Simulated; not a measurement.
Q: Name a neutral molecule of Al, C, Cl, Si and H with HOMO energy (PBE0/def2-TZVPP) between -7.85 and -7.55 eV and HOMO–LUMO gap (B3LYP/def2-TZVPP) between 5.00 and 5.30 eV (PBE0-D4/def2-TZVP geometry).

A: `C#C[SiH2][AlH][Cl]` (-7.55 eV, 5.13 eV); `[SiH3][AlH][CH2]CCl` (-7.56 eV, 5.10 eV). Other molecules can fit too; these were computed, each in one conformer that needn't be the lowest.

B3LYP here is the variant with VWN-RPA as its local correlation; programs differ in this.

Wall-clock times of runs on species here: PBE0-D4/def2-TZVP relaxation (2 runs), 36 s to 2.3 min each. They ran on 4 threads of Arm Neoverse V1 (where recorded). Some shared hosts; development build.
